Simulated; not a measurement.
Program: an electronic-structure code.

A structure relaxed at PBE0-D4/def2-TZVP, charge 0, multiplicity 1:

Cartesian coordinates in Å:
```
C -0.270 -2.486 0.162
C -0.795 -1.598 -0.457
O -1.351 -0.645 -1.113
Ge -0.704 1.057 -0.831
Si 1.027 0.895 0.803
H 0.169 -3.296 0.691
H -0.256 1.512 -2.229
H -1.949 1.849 -0.403
H 0.483 0.364 2.074
H 2.139 0.061 0.291
H 1.508 2.288 1.012
```

**Question.** Give its formula and SMILES.

**Answer.** C2H6GeOSi, `C#C[O][GeH2][SiH3]`.

**Question.** Point group (tolerance 0.08 Å, 0.16 Å for H)?

**Answer.** Cs.

**Question.** Summarise the bond lengths by kind.

**Answer.** 1 × C–C 1.203 Å; 1 × C–H 1.062 Å; 1 × C–O 1.283 Å; 1 × Ge–O 1.843 Å; 1 × Ge–Si 2.385 Å; 2 × Ge–H 1.537 Å; 3 × H–Si 1.481 to 1.489 Å.

Wall-clock time of a run on this molecule: PBE0-D4/def2-TZVP vibrational analysis, 4 min. It ran on 4 threads (processor not recorded). Development build of the program.
